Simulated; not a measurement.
Family: mixed sandwiches, spin qubits among them. Isolated molecules, 0 K electronic values unless said otherwise. Each species was relaxed from one start; no search for lower structures was made at this level. Multiplicities of some members were assumed. In the def2 sets, heavy atoms carry core potentials.

Level of theory: B3LYP-D3(BJ)/def2-TZVP // r2SCAN-D4/def2-SVP. B3LYP has the VWN-RPA correlation part, as in Gaussian.

```csv
species,coordination number,HOMO–LUMO gap (eV)
CpV(C7H7) (trovacene),12,–
CpTi(C7H7) (troticene),12,3.39
CpCr(C7H7),?,4.02
CpCo(C4H4),9,5.51
CpSc(cot),13,4.70
CpY(cot),13,?
[CpFe(C6H6)]+,11,?
CpFe(C6H6),11,–
```

Q: Some entries are withheld; supply them.

A: 
- CpCr(C7H7), coordination number: 12
- CpY(cot), HOMO–LUMO gap (eV): 4.87
- [CpFe(C6H6)]+, HOMO–LUMO gap (eV): 5.59
